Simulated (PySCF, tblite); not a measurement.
Isomers of C6H8FOSi (doublet state), one GFN2-xTB conformer each. Single-point energies are computed at B3LYP/pcH-1 (PySCF, gas phase, no added dispersion term), electronic only. GFN2-xTB treats the open shell by occupation alone, and not every SCF solution was tested for stability.

```csv
SMILES,GFN2-xTB relative energy (kcal/mol)
C#C[C@@H]1COC[C@H](F)[SiH]1,0.0
C#C[C@@H]1CO[CH][C@H](F)[SiH2]1,4.0
```

Conformers: `[CH:1]#[C:2][C@@H:3]1[CH2:4][O:5][CH2:6][C@H:7]([F:8])[SiH:9]1` (doublet state) with C2–C3–C4–O5 179°, C3–C4–O5–C6 76°, C4–O5–C6–C7 -75°, O5–C6–C7–F8 177°; `[CH:1]#[C:2][C@@H:3]1[CH2:4][O:5][CH:6][C@H:7]([F:8])[SiH2:9]1` (doublet state) with C2–C3–C4–O5 174°, C3–C4–O5–C6 62°, C4–O5–C6–C7 3°, O5–C6–C7–F8 69°.

Q: What does B3LYP/pcH-1 give for the same structures?

A: 
| SMILES | B3LYP/pcH-1 E (Eh) | B3LYP/pcH-1 (kcal/mol) | GFN2-xTB (kcal/mol) | point group |
| --- | --- | --- | --- | --- |
| C#C[C@@H]1COC[C@H](F)[SiH]1 | -697.90787 | 0.0 | 0.0 | C1 |
| C#C[C@@H]1CO[CH][C@H](F)[SiH2]1 | -697.90564 | 1.4 | 4.0 | C1 |

Both levels put the same isomer lowest. Neighbours under 5.0 kcal/mol apart (C#C[C@@H]1COC[C@H](F)[SiH]1 and C#C[C@@H]1CO[CH][C@H](F)[SiH2]1) can change places with a better method, another conformer or zero-point energy.

Q: What happens when harmonic zero-point energies from GFN2-xTB frequencies are added?

A: 
| SMILES | ZPE (kcal/mol) | electronic (kcal/mol) | with ZPE (kcal/mol) |
| --- | --- | --- | --- |
| C#C[C@@H]1COC[C@H](F)[SiH]1 | 76.6 | 0.0 | 1.9 |
| C#C[C@@H]1CO[CH][C@H](F)[SiH2]1 | 73.3 | 1.4 | 0.0 |

The zero-point energies span 3.3 kcal/mol. C#C[C@@H]1CO[CH][C@H](F)[SiH2]1 becomes the lowest.

Wall times with 17 atoms in the input: PySCF (2 runs), 2.2 to 2.4 min each. They ran on one thread of Arm Neoverse V1. The times give a sense of scale. The hosts were shared with other jobs.
